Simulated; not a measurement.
All-electron atom: Hf2+ in [Kr] 4d10 4f14 5s1.5 5p6 5d2.5 (fractional occupations, a model configuration).

Calculated with a radial shooting solver on a logarithmic mesh with Libxc functionals: scalar-relativistic Kohn-Sham, PBE, spin-unpolarised, spherical densities, finite nucleus; Fermi nuclear charge, rms radius 5.347 fm.

Energy parts (eV):
part                       energy
total                  -410188.20
kinetic                 449281.36
electron-nucleus      -1010609.19
Hartree                 159495.63
exchange-correlation     -8356.01

Orbitals (lengths in bohr, moments of r in powers of bohr; r(max) is where P^2 peaks; r(90%) holds 90 % of the orbital's charge):
[
 {"orbital": "1s", "occ.": "2", "eigenvalue (eV)": "-65283.23", "r(max)": "0.01190", "r(90%)": "0.0345", "<1/r>": "83.78", "<r^4>": "6.624e-07"},
 {"orbital": "2s", "occ.": "2", "eigenvalue (eV)": "-11179.71", "r(max)": "0.06807", "r(90%)": "0.125", "<1/r>": "19.56", "<r^4>": "0.0001007"},
 {"orbital": "2p", "occ.": "6", "eigenvalue (eV)": "-9820.725", "r(max)": "0.05567", "r(90%)": "0.117", "<1/r>": "17.85", "<r^4>": "0.00007815"},
 {"orbital": "3s", "occ.": "2", "eigenvalue (eV)": "-2560.661", "r(max)": "0.1921", "r(90%)": "0.306", "<1/r>": "7.238", "<r^4>": "0.003732"},
 {"orbital": "3p", "occ.": "6", "eigenvalue (eV)": "-2154.482", "r(max)": "0.1898", "r(90%)": "0.312", "<1/r>": "6.712", "<r^4>": "0.003986"},
 {"orbital": "3d", "occ.": "10", "eigenvalue (eV)": "-1673.171", "r(max)": "0.1546", "r(90%)": "0.293", "<1/r>": "6.350", "<r^4>": "0.003093"},
 {"orbital": "4s", "occ.": "2", "eigenvalue (eV)": "-529.7364", "r(max)": "0.4374", "r(90%)": "0.673", "<1/r>": "3.066", "<r^4>": "0.08911"},
 {"orbital": "4p", "occ.": "6", "eigenvalue (eV)": "-396.4608", "r(max)": "0.4582", "r(90%)": "0.724", "<1/r>": "2.792", "<r^4>": "0.1187"},
 {"orbital": "4d", "occ.": "10", "eigenvalue (eV)": "-224.0448", "r(max)": "0.4710", "r(90%)": "0.804", "<1/r>": "2.475", "<r^4>": "0.1794"},
 {"orbital": "5s", "occ.": "1.5", "eigenvalue (eV)": "-83.7948", "r(max)": "1.014", "r(90%)": "1.63", "<1/r>": "1.177", "<r^4>": "3.063"},
 {"orbital": "5p", "occ.": "6", "eigenvalue (eV)": "-52.0944", "r(max)": "1.155", "r(90%)": "1.95", "<1/r>": "0.9838", "<r^4>": "6.216"},
 {"orbital": "4f", "occ.": "14", "eigenvalue (eV)": "-34.0723", "r(max)": "0.4546", "r(90%)": "1.14", "<1/r>": "1.923", "<r^4>": "0.8949"},
 {"orbital": "5d", "occ.": "2.5", "eigenvalue (eV)": "-17.5018", "r(max)": "1.607", "r(90%)": "3.21", "<1/r>": "0.6255", "<r^4>": "45.13"}
]

The highest occupied level is 5d at -17.502 eV. Summed over all electrons, <r^2> = 41.22 bohr^2, which gives a Langevin (diamagnetic) susceptibility term of -32.6 x 10^-6 cm^3/mol.

The calculation behind this needed 0.2 s of wall time on one thread (processor not recorded).
